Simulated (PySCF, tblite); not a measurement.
Isomers of C5H4N4, one GFN2-xTB conformer each. Single-point energies are computed at PBE0/pcSseg-1 (PySCF, gas phase, no added dispersion term), electronic only.

```csv
SMILES,GFN2-xTB relative energy (kJ/mol)
Cc1cnnnc1C#N,58.6
C=Cc1n[nH]nc1C#N,23.3
Cc1nnncc1C#N,47.9
Cc1cc(C#N)nnn1,57.2
C=Cn1ncc(C#N)n1,0.0
```

Conformers: `[CH2:1]=[CH:2][c:3]1[n:4][nH:5][n:6][c:7]1[C:8]#[N:9]` with C1–C2–C3–N4 180°; `[CH2:1]=[CH:2][n:3]1[n:4][cH:5][c:6]([C:7]#[N:8])[n:9]1` with C1–C2–N3–N4 0°.

Task: What does PBE0/pcSseg-1 give for the same structures?

Result: 
```csv
SMILES,PBE0/pcSseg-1 E (Eh),PBE0/pcSseg-1 (kJ/mol),GFN2-xTB (kJ/mol),point group
C=Cc1n[nH]nc1C#N,-411.35338,0.0,23.3,Cs
C=Cn1ncc(C#N)n1,-411.34759,15.2,0.0,Cs
Cc1nnncc1C#N,-411.32965,62.3,47.9,Cs
Cc1cc(C#N)nnn1,-411.32554,73.1,57.2,Cs
Cc1cnnnc1C#N,-411.32472,75.2,58.6,near Cs
```

GFN2-xTB puts C=Cn1ncc(C#N)n1 lowest instead; measured from each level's own lowest isomer, the values differ by up to 23.3 kJ/mol (C=Cc1n[nH]nc1C#N: 23.3 against 0.0). As drawn, the lowest has an N–H bond and a C=C bond outside aromatic rings, which the highest lacks. Neighbours about 10 kJ/mol apart or less (Cc1cc(C#N)nnn1 and Cc1cnnnc1C#N) can change places with a better method, another conformer or zero-point energy.

Task: Which frontier levels, dipoles and rotational constants go with these structures?

Result: 
| SMILES | HOMO (eV, PBE0/pcSseg-1) | LUMO (eV) | dipole (D) | A, B, C (MHz) |
| --- | --- | --- | --- | --- |
| C=Cc1n[nH]nc1C#N | -7.63 | -1.66 | 3.81 | 2342, 1835, 1029 |
| C=Cn1ncc(C#N)n1 | -7.72 | -1.99 | 4.41 | 7088, 961.7, 846.8 |
| Cc1nnncc1C#N | -7.76 | -3.11 | 1.73 | 3053, 1563, 1040 |
| Cc1cc(C#N)nnn1 | -7.68 | -2.94 | 5.58 | 3816, 1234, 937.8 |
| Cc1cnnnc1C#N | -7.70 | -2.99 | 5.47 | 3025, 1590, 1049 |

Task: What happens when harmonic zero-point energies from GFN2-xTB frequencies are added?

Result: 
| SMILES | ZPE (kJ/mol) | electronic (kJ/mol) | with ZPE (kJ/mol) |
| --- | --- | --- | --- |
| C=Cc1n[nH]nc1C#N | 232.2 | 0.0 | 0.0 |
| C=Cn1ncc(C#N)n1 | 231.4 | 15.2 | 14.4 |
| Cc1nnncc1C#N | 227.0 | 62.3 | 57.1 |
| Cc1cc(C#N)nnn1 | 227.0 | 73.1 | 67.8 |
| Cc1cnnnc1C#N | 227.3 | 75.2 | 70.3 |

The zero-point energies span 5.2 kJ/mol. The order is unchanged.

Task: As an exercise, what shares would exp(−E/RT) give at 500 K from these electronic energies alone (no entropy, no degeneracies)?

Result: RT = 4.157 kJ/mol: C=Cc1n[nH]nc1C#N 97.5 %, C=Cn1ncc(C#N)n1 2.5 %, Cc1nnncc1C#N under 0.1 %, Cc1cc(C#N)nnn1 under 0.1 %, Cc1cnnnc1C#N under 0.1 %.

Wall times with 13 atoms in the input, where recorded: PBE0/pcSseg-1 NMR shielding in PySCF (5 runs), 18 to 64 s each. They ran on one thread of various Arm Neoverse and Intel Xeon processors (where recorded). The times give a sense of scale. Some hosts were shared, so the times are rough.
